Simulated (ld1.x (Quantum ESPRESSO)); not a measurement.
## LDA (PZ) RRKJ dataset for Md, scalar-relativistic all-electron reference.

- Element: Md
- Generator: ld1.x (Quantum ESPRESSO) 7.5
- Type: norm-conserving RRKJ (Kleinman–Bylander form)
- Functional: LDA (PZ)
- Relativity: scalar-relativistic
- Frozen core: [Xe] 4f14 5d10
- Valence charge: 23
- Reference configuration: 5f13 6s2 6p6 6d0 7s2 7p0
- Partial waves: 6p (bound): rc 2.65 bohr; 6d (bound, empty): rc 2.85 bohr; 5f (bound): rc 0.90 bohr; 6s (bound): rc 1.85 bohr
- Local potential: the s channel
- Core correction: a·sin(br)/r model core inside 0.80 bohr

Occupied shells without a wave of their own: 7s. They enter only through the test configuration that unscreens the potential, and ld1.x also counts them in the model core charge.

All-electron outer shells of the reference configuration (LDA (PZ), scalar-relativistic, ld1.x):

```json
{"shell": "5p", "level (eV)": "-292.14", "outermost node (bohr)": "0.35", "outermost maximum (bohr)": "0.60"}
{"shell": "5d", "level (eV)": "-141.51", "outermost node (bohr)": "0.37", "outermost maximum (bohr)": "0.67"}
{"shell": "6s", "level (eV)": "-62.31", "outermost node (bohr)": "0.65", "outermost maximum (bohr)": "1.12"}
{"shell": "6p", "level (eV)": "-25.50", "outermost node (bohr)": "0.75", "outermost maximum (bohr)": "1.38"}
{"shell": "5f", "level (eV)": "-5.55", "outermost node (bohr)": "0.36", "outermost maximum (bohr)": "0.81"}
{"shell": "7s", "level (eV)": "-4.31", "outermost node (bohr)": "1.47", "outermost maximum (bohr)": "3.11"}
{"shell": "7p", "level (eV)": "-0.86", "outermost node (bohr)": "1.97", "outermost maximum (bohr)": "5.00"}
{"shell": "6d", "level (eV)": "-0.54", "outermost node (bohr)": "0.89", "outermost maximum (bohr)": "2.45"}
```

What the tests gave:

- Cutoffs needed: 260 Ry and over 300 Ry (the cutoffs (Ry, on a coarse ladder) from which the occupation-weighted sum of valence levels, in a spherical-Bessel basis at the reference potential, stays within 10 and 1 mRy of its value at 400 Ry)
- Ghost test: no extra level below or beside the all-electron valence levels (p, d, f, s tested) (spherical-Bessel basis up to 400 Ry, 20 bohr box)
- Largest excitation error: -5630 meV (all-electron minus pseudo) for 5f12 6s2 6p6 6d0 7s0 7p0, out of 7 test configurations

The potential misses its own reference levels by up to 0.9 eV. ld1.x takes every shell without a wave as core, so the model core holds the 7s electrons as well and exchange and correlation see them twice. This cancels in the reference configuration, but the file is broken for other ones, and its errors say nothing about a proper core correction.

Generation and tests took about 4.1 s on one core of a shared server CPU.
